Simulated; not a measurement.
H4Si2, SMILES `[SiH][SiH3]` (charge 0, multiplicity 3).

Cartesian coordinates (Å):
SMILES: [SiH][SiH3]
```xyz
6

Si     1.5382    -0.3576    -0.5614
Si    -0.6810    -0.0117     0.0026
H      2.6625     0.2156     0.2340
H     -1.0320     1.4345    -0.0285
H     -0.9877    -0.5469     1.3573
H     -1.5000    -0.7339    -1.0041
```
Charge 0, spin multiplicity 3.

### Question
Give the CASSCF energy and the corrected energy for frozen-core SC-NEVPT2@CASSCF(2e,2o)/cc-pVTZ // PBE0-D3(BJ)/def2-TZVP.

### Answer

```yaml
CASSCF energy: -580.1423 Ha
corrected_energy: -580.3563 Ha
```
